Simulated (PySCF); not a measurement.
Several orderings of computed values.

All species are isolated and taken at one optimised geometry, non-relativistic unless stated. Electronic properties by PySCF.

The conformers computed, where there is a choice (atom-mapped SMILES and torsion angles):
- `[CH3:1]/[CH:2]=[CH:3]\[P@H+:4]([CH3:5])[CH:6]1[CH2:7][CH2:8]1`: C2–C3–P4–C5 -79°, C3–P4–C6–C7 -82°
- `[CH2:1]=[CH:2][P@@H+:3]1[CH2:4][C@@H:5]([CH3:6])[C@H:7]1[CH3:8]`: C1–C2–P3–C4 -137°
- `[CH3:1][C@@H:2]1[CH2:3][CH2:4][P@+:5]1([CH3:6])[CH2:7][SiH3:8]`: C4–P5–C7–Si8 -171°
- `[CH2:1]=[C:2]([O:3][CH3:4])[O:5][C:6](=[O:7])[CH2:8][CH3:9]`: C1–C2–O3–C4 -178°, C1–C2–O5–C6 40°, C2–O5–C6–O7 2°, O5–C6–C8–C9 -172°
- `[CH3:1][CH2:2][CH2:3][Si@@H:4]([SiH2:5][CH3:6])[C:7]([F:8])([F:9])[F:10]`: C1–C2–C3–Si4 -178°, C2–C3–Si4–Si5 -179°, C3–Si4–Si5–C6 176°, C3–Si4–C7–F8 -56°
- `[CH3:1][O:2][C@@H:3]([CH3:4])[CH2:5][C:6](=[O:7])[CH:8]=[O:9]`: C1–O2–C3–C4 74°, O2–C3–C5–C6 163°, C3–C5–C6–O7 4°, C5–C6–C8–O9 3°
- `[CH2:1]=[C:2]=[CH:3][CH2:4][S:5]([CH3:6])(=[O:7])=[O:8]`: C2–C3–C4–S5 111°, C3–C4–S5–C6 -62°
- `[CH3:1][C:2](=[O:3])[C:4]([CH3:5])([CH3:6])[O:7][CH:8]=[O:9]`: C1–C2–C4–C5 105°, C2–C4–O7–C8 51°, C4–O7–C8–O9 2°
- `[CH3:1][CH2:2][OH:3]`: H–O3–C2–C1 -56°
- `[CH3:1][CH2:2][C@@H:3]([CH3:4])[P+:5]1([CH3:6])[CH:7]=[CH:8]1`: C1–C2–C3–C4 -178°, C2–C3–P5–C6 107°
- `[CH3:1][C:2]#[C:3][PH2+:4][C:5]([CH3:6])([CH3:7])[CH3:8]`: C3–P4–C5–C6 -60°

Task: Rank by HOMO energy, lowest first (PBE0/pcSseg-1 at GFN2-xTB geometries).
A. `C/C=C\[P@H+](C)C1CC1`
B. `C[C@@H]1CC[P@+]1(C)C[SiH3]`
C. `O(C(OC)=C)C(CC)=O`
D. `C=C[P@@H+]1C[C@@H](C)[C@H]1C`

Result: B (-13.04 eV), D (-12.81 eV), A (-12.27 eV), C (-6.41 eV).

Task: Rank by dipole moment, highest first (PBE0/pcSseg-1 at GFN2-xTB geometries).
A. `CCC[Si@@H]([SiH2]C)C(F)(F)F`
B. `CS(=O)(CC=C=C)=O`
C. `C=C(OC)OC(=O)CC`
D. `CC(=O)C(C)(C)OC=O`
E. `CO[C@@H](C)CC(=O)C=O`

Result: B (4.89 D), D (3.52 D), C (3.32 D), A (2.51 D), E (1.47 D).

Task: Give the two extremes of that set in atomic units.

Result: `CO[C@@H](C)CC(=O)C=O`: 0.58 au; `C=C=CCS(C)(=O)=O`: 1.92 au.

Task: Rank by smallest rotational constant, highest first (GFN2-xTB).
A. `CC(=O)C(C)(C)OC=O` (C6H10O3)
B. `CO[C@@H](C)CC(=O)C=O` (C6H10O3)
C. `CC[C@@H](C)[P+]1(C)C=C1` ([C7H14P]+)
D. `C[C@@H]1CC[P@+]1(C)C[SiH3]` ([C6H16PSi]+)
E. `C=C[P@@H+]1C[C@@H](C)[C@H]1C` ([C7H14P]+)
F. `CCC[Si@@H]([SiH2]C)C(F)(F)F` (C5H13F3Si2)
G. `CCO` (C2H6O)

Result: G (8.185 GHz), A (1.411 GHz), C (1.187 GHz), E (0.926 GHz), D (0.813 GHz), B (0.713 GHz), F (0.447 GHz).

Task: Give the two extremes of that set in cm⁻¹.

Result: `CCC[Si@@H]([SiH2]C)C(F)(F)F`: 0.0149 cm⁻¹; `CCO` (ethanol): 0.2730 cm⁻¹.

Task: Rank by HOMO–LUMO gap, highest first (PBE0/pcSseg-1 at GFN2-xTB geometries).
A. `CC#C[PH2+]C(C)(C)C`
B. `C/C=C\[P@@H+](C1CC1)C`
C. `C[P+]1([C@H](C)CC)C=C1`
D. `CCC[Si@@H]([SiH2]C)C(F)(F)F`

Result: D (8.13 eV), C (7.67 eV), A (7.45 eV), B (7.13 eV).

Task: Give the two extremes of that set in kcal/mol.

Result: `C/C=C\[P@H+](C)C1CC1`: 164 kcal/mol; `CCC[Si@@H]([SiH2]C)C(F)(F)F`: 187 kcal/mol.

Time and hardware: 11 timed runs behind this (PBE0/pcSseg-1 NMR shielding; inputs of 9 to 24 atoms) took 4.2 s to 2.5 min of wall time each (median 48 s), on one thread of various Arm Neoverse and Intel Xeon processors (where recorded). Some hosts were shared, so the times are rough.
